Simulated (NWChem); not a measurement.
# C2H8BFO; SMILES of its parts BF.COC

```xyz
13

B      0.8035    -0.9990     0.2468
H      0.8557    -0.8140     1.4439
H      1.8248    -0.8987    -0.3889
F     -0.0705    -1.9779    -0.1583
C      0.7452     1.6412    -0.0083
O     -0.0040     0.4494    -0.2823
C     -1.3783     0.5271     0.1357
H      0.7833     1.8296     1.0709
H      1.7499     1.4685    -0.3933
H      0.2767     2.4829    -0.5267
H     -1.8728     1.3283    -0.4214
H     -1.4349     0.7154     1.2144
H     -1.8166    -0.4400    -0.1011
```
Atoms are numbered in this order, from 1.

Results from NWChem. Coordinates come from a B3LYP/6-31G* (spherical d) optimisation. B3LYP is NWChem's, with the RPA form of VWN correlation. Atomic charges in e: unrestrained fits to the electrostatic potential beside Mulliken populations; buried atoms are poorly determined by the fit.

**Question.** Estimate the computed values for B3LYP/def2-SVP. Quantities: ESP B1; Mulliken B1; ESP F4; Mulliken F4; ESP C5; Mulliken C5; ESP O6; Mulliken O6; ESP C7; Mulliken C7; relative RMS misfit of the potential (%).

**Answer.** 
```yaml
ESP B1: 0.41
Mulliken B1: 0.24
ESP F4: -0.33
Mulliken F4: -0.20
ESP C5: 0.06
Mulliken C5: 0.20
ESP O6: -0.14
Mulliken O6: -0.37
ESP C7: 0.12
Mulliken C7: 0.19
relative RMS misfit of the potential (%): 20
```
